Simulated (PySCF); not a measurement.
C3H2F2O2. Atoms are numbered in the order given.

```xyz
9

C      0.0000     0.0000     2.4903
C      0.0000     0.0000     1.1678
O     -1.0178     0.0000     0.2263
C      0.0000     0.0000    -0.7333
F      0.0000    -1.0728    -1.5127
F      0.0000     1.0728    -1.5127
O      1.0178     0.0000     0.2263
H     -0.9458     0.0000     3.0291
H      0.9458     0.0000     3.0291
```
Charge 0, spin multiplicity 1.

Geometry: TPSSh-D3(BJ)/def2-SVP. The structure was generated by enumeration, and PubChem lists no compound with its InChIKey, so it may never have been made.

Level of theory: PBE/def2-TZVP (PySCF).

Computed frontier levels, gap, dipole moment and polarisability:
| Item | Value |
|---|---|
| highest occupied level | -6.33 eV |
| lowest empty level | -0.59 eV |
| orbital gap | 5.74 eV |
| dipole moment | 1.05 D |
| quadrupole, principal values (traceless, Buckingham form, about the centre of nuclear charge) | -3.27, -1.44, 4.71 D·Å |
| mean static polarisability | 43.9 bohr³ (6.51 Å³) |
| polarisability, principal values | 32.6, 34.8, 64.4 bohr³ |
